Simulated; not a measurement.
`O=C([SiH3])OCO` + `NC(Cl)=[Se]` → `[SiH3]NC(Cl)=[Se]` + `O=COCO`  (ligand exchange at the Si–C bond)

Program: an electronic-structure code. Geometries: PBE0-D4/def2-TZVP. ΔE: electronic, gas phase. CBS: MP2 limit from def2 TZ/QZ plus the TZ coupled-cluster correction, frozen cores. Functionals use def2-TZVPP. For Se outer-core shells are correlated without core-valence functions, which leaves a few kJ/mol of doubt a bond. Scalar relativity is left out up to krypton. Each species was taken in one conformer, which may not be the lowest.

```
            species  PBE-QIDH energy (Eh)
   `O=C([SiH3])OCO`            -594.53247
      `NC(Cl)=[Se]`           -2954.90202
`[SiH3]NC(Cl)=[Se]`           -3245.41316
           `O=COCO`            -304.04578
```

Q: Work out ΔE.

A: ΔE = (-3245.41316) + (-304.04578) − (-594.53247) − (-2954.90202) = -0.02445 Eh = -15.3 kcal/mol. CCSD(T)/CBS gives -15.2 kcal/mol.

Largest T1 diagnostic among the species: 0.016.

From r2SCAN to r2SCAN0 (25 % exact exchange), in def2-TZVPP and without D4, ΔE moves by −0.8 kcal/mol. Leaving LDA and LC-ωPBE aside and taking each functional with its dispersion term where it has one, the values, not all of them listed here, spread over 3.3 kcal/mol, from BHLYP-D4 to PBE-D4. LDA lies −0.8 kcal/mol from PBE without D4. The D4 term adds −1.1 kcal/mol with B3LYP and −0.6 kcal/mol with PBE0; it sums over pairs of atoms, weighted by their polarisabilities, and B3LYP, whose exchange is more repulsive, gets the larger term.

B3LYP here is the variant with VWN-RPA as its local correlation; programs differ in this.

Wall times of runs on species here (6 to 12 atoms): LC-wPBE/def2-TZVPP single point (4 runs), 2.5 to 4.2 s each; BHLYP-D4/def2-TZVPP single point (4 runs), 3.1 to 5.5 s each; PBE0-D4/def2-TZVP relaxation (4 runs), 26 to 57 s each; CCSD(T)/def2-TZVPP single point (4 runs), 62 s to 6.9 min each. They ran on 2 to 4 threads of various AMD EPYC, Arm Neoverse and Intel Xeon processors (where recorded). Some hosts were shared with other jobs. The program was a development build.
